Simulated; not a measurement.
Neutral meitnerium inside a hard spherical wall (all orbitals vanish at R), configuration held at [Rn] 5f14 6d7 7s2 and not refilled when levels cross. All-electron calculation, scalar-relativistic Kohn-Sham, PBEsol, spin-polarised, spherical densities, finite nucleus; open shells are filled with parallel spins first (spin-orbit coupling, left out, can overturn this in heavy ions); Fermi nuclear charge, rms radius 6.02 fm (estimated from 0.836 A^(1/3) + 0.57 fm). Program: a radial shooting solver on a logarithmic mesh with Libxc functionals. Eigenvalues in eV for spin up, with the zero of energy where the potential of the charges vanishes at infinity; a dash marks a level that is unbound or too diffuse for the functional's potential to be trusted. A positive occupied level is held by the wall or, in an anion where self-interaction has pushed it up, behind a barrier. The pressure on the wall is -dE/dV.

| R (bohr) | E (hartree) | kinetic (hartree) | e(6p) | e(5f) | e(7s) | e(6d) | e(7p, empty) | e(7d, empty) | pressure (GPa) |
|---|---|---|---|---|---|---|---|---|---|
| free | -43579.6589 | 56356.163 | -51.182 | -50.024 | -8.643 | -6.595 | - | - | 0 |
| 20 | -43579.6589 | 56356.163 | -51.182 | -50.024 | -8.643 | -6.595 | - | - | < 0.0001 |
| 15 | -43579.6589 | 56356.163 | -51.182 | -50.024 | -8.643 | -6.595 | -1.140 | - | < 0.0001 |
| 10 | -43579.6589 | 56356.164 | -51.174 | -50.016 | -8.637 | -6.588 | -1.032 | 3.031 | 0.00272 |
| 8 | -43579.6575 | 56356.179 | -51.098 | -49.939 | -8.577 | -6.520 | -0.697 | 4.957 | 0.0739 |
| 3.5 | -43578.5177 | 56362.117 | -40.510 | -38.211 | 4.229 | 3.846 | 22.551 | 50.071 | 364 |
| 2.5 | -43572.4640 | 56388.397 | -19.627 | -14.090 | 47.028 | 30.143 | 86.754 | 138.76 | 5590 |
| 2 | -43557.3545 | 56449.679 | 13.494 | 19.486 | 128.82 | 75.374 | 195.12 | 271.35 | 32200 |

Time and hardware: 8 timed runs behind this took 0.36 to 0.42 s of wall time each (median 0.4 s), on one thread (processor not recorded).
